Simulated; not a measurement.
The numbers below are computed, except where a source is named.
The nuclear charge of the californium ion Cf2+ is varied continuously with 96 electrons held in [Rn] 5f10. Level of theory: Dirac Kohn-Sham, LDA (Slater exchange, Perdew-Wang correlation), spin-unpolarised, spherical densities, finite nucleus; open shells fill j = l - 1/2 first; Fermi nuclear charge, rms radius 5.84 fm (estimated from 0.836 A^(1/3) + 0.57 fm) (a radial shooting solver on a logarithmic mesh with Libxc functionals). By the Hellmann-Feynman theorem dE/dZ = E(electron-nucleus)/Z, the electronic potential at the nucleus (averaged over a nucleus of fixed radius).

Z     E (hartree)  E(electron-nucleus)/Z (hartree)   HOMO  e(HOMO) (eV)  <r> HOMO (bohr)
97.5  -32618.8100                         -875.877  5f7/2       -10.856            1.280
98    -33058.8470                         -884.281  5f7/2       -17.517            1.211
98.5  -33503.1018                         -892.749  5f7/2       -24.868            1.158
99    -33951.6079                         -901.287  5f7/2       -32.807            1.113

The central difference of E at Z = 98 is -884.292 hartree, to compare with the third column; the second derivative is -16.9 hartree.

Cost: 4 timed runs behind this needed 0.15 to 0.16 s of wall time each, on one thread (processor not recorded).
